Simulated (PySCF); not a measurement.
## Field gradients at the hydrogen positions

C4H9FOSi2.
Numbering: `[CH3:1][O:2][C:3]1=[C:4]([CH3:5])[Si@@H:6]([F:7])[SiH2:8]1` (hydrogens: H9, H10, H11 on C1; H12, H13, H14 on C5; H15 on Si6; H16, H17 on Si8)

Cartesian coordinates in Å at the GFN2-xTB level; atoms count from 1:
```
atom  x, y, z in Å
C1     2.117   -0.058   -1.573
O2     1.059   -0.751   -0.965
C3     0.226   -0.006   -0.191
C4    -0.833   -0.529    0.474
C5    -1.250   -1.962    0.465
Si6   -1.605    0.966    1.335
F7    -1.514    0.899    2.958
Si8    0.215    1.863    0.221
H9     2.672   -0.791   -2.157
H10    1.746    0.730   -2.236
H11    2.781    0.390   -0.827
H12   -2.253   -2.063    0.051
H13   -0.560   -2.556   -0.131
H14   -1.271   -2.355    1.481
H15   -3.038    1.188    1.180
H16    1.449    2.332    0.872
H17    0.052    2.716   -0.966
```

Level: PBE0/pcSseg-1 (PySCF, non-relativistic); Q(2H) = 0.00286 b; rigid geometry, the same for H and D, with no vibrational averaging.

Problem. Rank these positions by the coupling χzz of a deuteron there, largest first.
A. H16 (Si–H hydrogen)
B. H15 (Si–H hydrogen)
C. H9 (methyl hydrogen)
D. H14 (methyl hydrogen)
E. H11 (methyl hydrogen)

Solution. D (208 kHz), C (204 kHz), E (195 kHz), B (111 kHz), A (106 kHz).

Problem. Tabulate Vzz, the asymmetry η and χzz = 234.96 MHz × Q × Vzz for every hydrogen position.

Solution. 
```csv
atom,bonded to,bond length (Å),Vzz (au),η,χzz (kHz)
H9,C1,1.089,0.3033,0.07,204
H10,C1,1.095,0.2909,0.08,195
H11,C1,1.095,0.2907,0.08,195
H12,C5,1.091,0.3109,0.02,209
H13,C5,1.088,0.3100,0.02,208
H14,C5,1.090,0.3103,0.02,208
H15,Si6,1.459,0.1646,0.00,111
H16,Si8,1.471,0.1583,0.03,106
H17,Si8,1.471,0.1588,0.03,107
```

Problem. Average by the element that carries the hydrogen.

Solution. on C: 203 kHz over 6 positions, mean bond length 1.091 Å; on Si: 108 kHz over 3 positions, mean bond length 1.467 Å.

The structure is a single GFN2-xTB conformer in the gas phase; no vibrational or solvent corrections. GFN2-xTB bond lengths can be off by several hundredths of an ångström, more for odd bonds, and the gradients follow them. With a basis this small, the couplings can be 20 % off.

The PBE0/pcSseg-1 NMR shielding run behind this (17 atoms in its input) took 57 s of wall time on one thread of Arm Neoverse N1, with a peak memory of 0.8 GiB. The host was shared, so the time is rough.
